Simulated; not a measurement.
A set of 12 reactions (redistribution), with CCSD(T)/CBS values in kJ/mol:

```json
{"reaction": "`[NH2][InH][NH2]` + `[F][Zr]([Cl])([Cl])[Br]` → `[NH2][InH][Br]` + `[NH2][Zr]([F])([Cl])[Cl]`", "ΔE": "-45.9"}
{"reaction": "`C[O][Ge]([SH])([Cl])[Cl]` + `[SH][Zn][Cl]` → `[SH][Ge]([SH])([Cl])[Cl]` + `C[O][Zn][Cl]`", "ΔE": "63.9"}
{"reaction": "`C#[C][Ti]([Cl])([Cl])[Cl]` + `C[SiH2]S[SiH](C)Cl` → `C[SiH2][S][Ti]([Cl])([Cl])[Cl]` + `C#C[SiH](C)Cl`", "ΔE": "-61.3"}
{"reaction": "`F[C@@H]1[O][Ge@H]1[SiH3]` + `BN(C)[SiH2]C` → `BN([SiH3])[SiH2]C` + `[CH3][Ge@H]1[O][C@@H]1F`", "ΔE": "-89.5"}
{"reaction": "`NB(N)F` + `CC1C[SiH2]1` → `CB(N)N` + `FC1C[SiH2]1`", "ΔE": "195.0"}
{"reaction": "`CS[SiH2]BO` + `BC[SiH2]O` → `BC[SiH2]BO` + `CS[SiH2]O`", "ΔE": "-12.3"}
{"reaction": "`C[SiH2]B(C)C` + `[CH3][AlH][NH]C[SiH3]` → `[CH3][AlH][NH][SiH2]C` + `CB(C)C[SiH3]`", "ΔE": "-200.3"}
{"reaction": "`C[Si](C)(F)BF` + `N#COBO` → `OBOBF` + `C[Si](C)(F)C#N`", "ΔE": "-317.2"}
{"reaction": "`C[SiH2][SiH2]F` + `C[Si](C)(C)F` → `F[SiH2][SiH2]F` + `C[Si](C)(C)C`", "ΔE": "33.1"}
{"reaction": "`O[SiH](F)O[SiH2]F` + `O[SiH2]N[Si](O)(F)F` → `O[SiH](F)N[Si](O)(F)F` + `O[SiH2]O[SiH2]F`", "ΔE": "0.6"}
{"reaction": "`CS[SiH2]BO` + `S[SiH2]S` → `CS[SiH2][SiH2]S` + `OBS`", "ΔE": "-46.8"}
{"reaction": "`C=C[SiH2][SiH2]F` + `CB(O)S` → `F[SiH2][SiH3]` + `C=COB(C)S`", "ΔE": "64.6"}
```

Program: an electronic-structure code. Geometries: PBE0-D4/def2-TZVP. ΔE: electronic, gas phase. CBS: MP2 limit from def2 TZ/QZ plus the TZ coupled-cluster correction, frozen cores. This one scheme is used for every species. Functionals use def2-TZVPP. B3LYP here is the variant with VWN-RPA as its local correlation; programs differ in this. def2 core potentials past Kr. For Br, Ge, In, Ti, Zr outer-core shells are correlated without core-valence functions, which leaves a few kJ/mol of doubt a bond. Scalar relativity is left out up to krypton. One conformer a species, not always the lowest.

Give the mean, mean absolute and largest difference (level minus CCSD(T)/CBS, kJ/mol) for: PBE-D4, r2SCAN-D4, B3LYP-D4, ωB97X-V, B2PLYP, PBE, r2SCAN, B3LYP, HF/def2-TZVPP, CCSD/def2-TZVPP, CCSD(T)/def2-TZVPP, HF/def2-QZVPP, MP2/def2-QZVPP, SCS-MP2/def2-QZVPP. (An estimate is asked.)

The calculation gave: 
```json
{"level": "PBE-D4", "mean": "3.2", "mean absolute": "12.2", "largest": "35.6"}
{"level": "r2SCAN-D4", "mean": "0.2", "mean absolute": "5.5", "largest": "13.3"}
{"level": "B3LYP-D4", "mean": "0.4", "mean absolute": "6.1", "largest": "12.7"}
{"level": "ωB97X-V", "mean": "1.1", "mean absolute": "5.6", "largest": "15.9"}
{"level": "B2PLYP", "mean": "-0.3", "mean absolute": "2.9", "largest": "-6.5"}
{"level": "PBE", "mean": "3.9", "mean absolute": "12.7", "largest": "36.3"}
{"level": "r2SCAN", "mean": "0.4", "mean absolute": "5.7", "largest": "13.4"}
{"level": "B3LYP", "mean": "1.5", "mean absolute": "7.4", "largest": "13.9"}
{"level": "HF/def2-TZVPP", "mean": "0.6", "mean absolute": "9.8", "largest": "-21.2"}
{"level": "CCSD/def2-TZVPP", "mean": "0.9", "mean absolute": "2.6", "largest": "9.3"}
{"level": "CCSD(T)/def2-TZVPP", "mean": "0.5", "mean absolute": "1.3", "largest": "-3.7"}
{"level": "HF/def2-QZVPP", "mean": "0.2", "mean absolute": "9.8", "largest": "-19.3"}
{"level": "MP2/def2-QZVPP", "mean": "-2.5", "mean absolute": "5.6", "largest": "-11.8"}
{"level": "SCS-MP2/def2-QZVPP", "mean": "-1.5", "mean absolute": "3.7", "largest": "-7.6"}
```

The largest T1 diagnostic in the set is 0.024, for `C#[C][Ti]([Cl])([Cl])[Cl]` (customary mark 0.02).

CCSD(T)/CBS is a level of theory with its own doubt, and the functionals carry their triple-zeta basis error, so these figures describe this set and don't rank the functionals.

Wall-clock times of runs on species here (4 to 17 atoms): PBE-D4/def2-TZVPP single point (47 runs), 0.85 to 9 s each on 2 to 4 threads, plus one NVIDIA H100 GPU for 7 of the runs; r2SCAN-D4/def2-TZVPP single point (47 runs), 1.4 to 17 s each on 2 to 4 threads, plus one NVIDIA H100 GPU for 7 of the runs; wB97X-V/def2-TZVPP single point (47 runs), 2.2 to 28 s each on 2 to 4 threads, plus one NVIDIA H100 GPU for 7 of the runs; CCSD(T)/def2-QZVPP single point, 9 s on one NVIDIA H100 GPU, with 2 threads; PBE0-D4/def2-TZVP relaxation (47 runs), 6 s to 2.5 min each on 2 to 4 threads, plus one NVIDIA H100 GPU for 8 of the runs; PBE0-D4/def2-TZVP vibrational analysis (34 runs), 20 s to 4.9 min each on 2 to 4 threads, plus one NVIDIA H100 GPU for 2 of the runs. They ran on various AMD EPYC, Arm Neoverse and Intel Xeon processors (where recorded). Some hosts and some GPUs were shared, and the program was a development build.
